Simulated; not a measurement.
The numbers below are computed, except where a source is named.
A nucleus of charge 87.4 with 86 electrons, configuration [Rn].

Level of theory: non-relativistic Kohn-Sham, r2SCAN, spin-unpolarised, spherical densities, point nucleus; meta-GGA in the generalised Kohn-Sham scheme; relativity is left out, which matters for an element this heavy (a radial shooting solver on a logarithmic mesh with Libxc functionals).

Energy parts (eV):
part                       energy
total                  -618415.62
kinetic                 618283.98
electron-nucleus      -1467851.20
Hartree                 242077.91
exchange-correlation    -10926.31

Orbitals (lengths in bohr, moments of r in powers of bohr; r(max) is where P^2 peaks):
\begin{tabular}{lrrr}
orbital & occ. & eigenvalue (eV) & r(max) \\ \hline
1s & 2 & -90362.73 & 0.01149 \\
2s & 2 & -15513.57 & 0.06225 \\
2p & 6 & -14972.78 & 0.04823 \\
3s & 2 & -3835.685 & 0.1688 \\
3p & 6 & -3575.066 & 0.1584 \\
3d & 10 & -3089.150 & 0.1240 \\
4s & 2 & -933.7646 & 0.3707 \\
4p & 6 & -815.2453 & 0.3682 \\
4d & 10 & -595.6831 & 0.3574 \\
4f & 14 & -295.3676 & 0.3089 \\
5s & 2 & -195.5228 & 0.7819 \\
5p & 6 & -152.0061 & 0.8118 \\
5d & 10 & -77.7672 & 0.8923 \\
6s & 2 & -32.9620 & 1.755 \\
6p & 6 & -21.9458 & 1.956 \\
\end{tabular}

The highest occupied level is 6p at -21.946 eV. The density falls to 0.001 e/bohr^3 at r = 4.15 bohr.

Time and hardware: the run behind this took 0.1 s of wall time on one thread (processor not recorded).
